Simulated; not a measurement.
Gas-phase electronic energies from the program, PBE0-D4/def2-TZVP geometries. CBS: MP2 limit from def2 TZ/QZ plus the TZ coupled-cluster correction, frozen cores. This one scheme is used for every species. DFT in def2-TZVPP. B3LYP here is the variant with VWN-RPA as its local correlation; programs differ in this. Each species was taken in one conformer, which may not be the lowest.

`C[C](C)([AlH2])S` + `CC#N` → `N#C[CH2][AlH2]` + `CC(C)S`  (formal exchange of groups at the Al–C bond)

`C[C](C)([AlH2])S`:

```xyz
14

C     0.428    1.143    0.747
C    -0.016    0.075   -0.251
C    -1.219   -0.687    0.299
Al    1.480   -1.194   -0.556
S    -0.383    0.802   -1.867
H     1.267    1.736    0.374
H    -0.394    1.840    0.953
H     0.720    0.694    1.704
H    -1.590   -1.437   -0.403
H    -2.049    0.003    0.503
H    -0.973   -1.187    1.243
H     1.978   -1.999    0.720
H     2.148   -1.399   -1.979
H    -1.397    1.610   -1.487
```

`CC#N`:

```xyz
6

C     0.484    0.015   -0.051
C    -0.956   -0.030    0.101
N    -2.098   -0.065    0.223
H     0.938    0.505    0.811
H     0.884   -0.997   -0.133
H     0.749    0.572   -0.952
```

`N#C[CH2][AlH2]`:

Cartesian coordinates in Å:
```
N 0.099 1.693 -1.700
C -0.300 0.750 -1.165
C -0.668 -0.395 -0.376
Al 0.700 -0.202 1.056
H -0.563 -1.313 -0.958
H -1.694 -0.299 -0.015
H 0.330 0.675 2.316
H 2.096 -0.909 0.843
```

`CC(C)S`:

```xyz
12

C    -0.039    0.134   -1.323
C     0.537    0.061    0.079
C    -0.448    0.536    1.132
S     1.192   -1.596    0.460
H     0.688   -0.189   -2.068
H    -0.920   -0.509   -1.410
H    -0.348    1.157   -1.557
H     1.437    0.682    0.128
H    -0.762    1.564    0.926
H    -1.343   -0.093    1.132
H    -0.010    0.498    2.130
H     0.018   -2.245    0.370
```

Question: Is it downhill or uphill in electronic energy at CCSD(T)/CBS, and by how much? (An estimate is asked.)

Answer: the program gave: Downhill: ΔE = -5.7 kcal/mol.

Question: What do these levels give: PBE-D4, PBE0-D4, B3LYP-D4, ωB97X-V, ωB97M-V, PBE0, HF/def2-TZVPP, CCSD/def2-TZVPP, CCSD(T)/def2-TZVPP, MP2/def2-QZVPP, HF/CBS(def2), MP2/CBS(def2)? (An estimate is asked.)

Answer: The calculation gave: PBE-D4 -5.7, PBE0-D4 -6.0, B3LYP-D4 -5.9, ωB97X-V -6.1, ωB97M-V -5.8, PBE0 -6.9, HF/def2-TZVPP -8.3, CCSD/def2-TZVPP -6.1, CCSD(T)/def2-TZVPP -5.8, MP2/def2-QZVPP -5.4, HF/CBS(def2) -8.3, MP2/CBS(def2) -5.4 kcal/mol.

Largest T1 diagnostic among the species: 0.013.

In def2-TZVPP, CCSD(T) changes the Hartree–Fock value by +2.5 kcal/mol (the triples alone add +0.4 kcal/mol) and MP2 changes it by +2.8 kcal/mol. The D4 term adds +1.6 kcal/mol with B3LYP and +0.9 kcal/mol with PBE0; it sums over pairs of atoms, weighted by their polarisabilities, and B3LYP, whose exchange is more repulsive, gets the larger term.

Wall-clock times of runs on species here (6 to 14 atoms): PBE-D4/def2-TZVPP single point (4 runs), 0.45 to 3.9 s each on 2 to 4 threads; B3LYP-D4/def2-TZVPP single point (4 runs), 0.7 to 8.5 s each on 2 to 4 threads; wB97X-V/def2-TZVPP single point (4 runs), 1.1 to 13 s each on 2 to 4 threads; MP2/def2-QZVPP single point (3 runs), 12 to 43 s each on 2 to 4 threads; CCSD(T)/def2-QZVPP single point, 35 s on 4 threads; PBE0-D4/def2-TZVP vibrational analysis (3 runs), 12 to 93 s each on 2 to 4 threads. They ran on various Arm Neoverse and Intel Xeon processors (where recorded). Some hosts were shared, and the program was a development build.
